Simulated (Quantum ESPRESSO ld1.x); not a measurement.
Po65+, 19 electrons, occupied as [Ar] 3d1.

All-electron calculation, Dirac Kohn-Sham, BLYP, spin-unpolarised, spherical densities, point nucleus; open shells are shared between the two j in proportion to 2j + 1. Program: ld1.x of Quantum ESPRESSO 7.5.

Energy parts (hartree):
| part | energy |
|---|---|
| total | -17568.01 |
| kinetic | 21339.97 |
| electron-nucleus | -40577.43 |
| Hartree | 1889.80 |
| exchange-correlation | -220.35 |

Orbitals (lengths in bohr, moments of r in powers of bohr; r(max) is where P^2 peaks; r(90%) holds 90 % of the orbital's charge):
\begin{tabular}{lrrrrr}
orbital & occ. & eigenvalue (hartree) & r(90%) & r(max) & small-component weight \\ \hline
1s1/2 & 2 & -3611.48 & 0.0285 & 0.0094 & 1.03e-01 \\
2s1/2 & 2 & -801.345 & 0.101 & 0.055 & 2.43e-02 \\
2p1/2 & 2 & -779.059 & 0.0879 & 0.041 & 2.43e-02 \\
2p3/2 & 4 & -687.422 & 0.0996 & 0.048 & 2.13e-02 \\
3s1/2 & 2 & -311.511 & 0.232 & 0.150 & 9.26e-03 \\
3p1/2 & 2 & -302.917 & 0.223 & 0.140 & 9.17e-03 \\
3p3/2 & 4 & -279.126 & 0.241 & 0.154 & 8.37e-03 \\
3d3/2 & 0.4 & -267.474 & 0.212 & 0.117 & 8.16e-03 \\
3d5/2 & 0.6 & -262.123 & 0.218 & 0.121 & 7.95e-03 \\
\end{tabular}

The highest occupied level is 3d5/2 at -7132.7 eV. Summed over all electrons, <r^2> = 0.2901 bohr^2, which gives a Langevin (diamagnetic) susceptibility term of -0.23 x 10^-6 cm^3/mol.

The calculation behind this took 1.2 s (wall time) on one thread (processor not recorded).
